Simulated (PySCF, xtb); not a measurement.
Si(F)(OH)2(OMe) (CH5FO3Si), SMILES CO[Si](O)(O)F. The values are those of a single conformer.

Harmonic wavenumbers (cm⁻¹) from GFN2-xTB (xtb) at its own minimum, in rising order: 75, 101, 141, 197, 220, 264, 280, 298, 311, 372, 715, 810, 841, 859, 947, 1000, 1131, 1144, 1178, 1411, 1472, 1481, 2969, 2981, 2994, 3678, 3691.

Problem. What does PySCF with r2SCAN-D4/def2-SVP give at its own minimum? (The exact figures need the calculation; the answer reports its results.)

Solution. 45, 84, 92, 144, 189, 285, 304, 347, 370, 411, 720, 769, 789, 913, 966, 1012, 1153, 1173, 1212, 1470, 1473, 1478, 3007, 3095, 3134, 3896, 3900. Paired by order, the mean absolute difference is 53 cm⁻¹ and the zero-point energies are 45.1 and 46.4 kcal/mol.
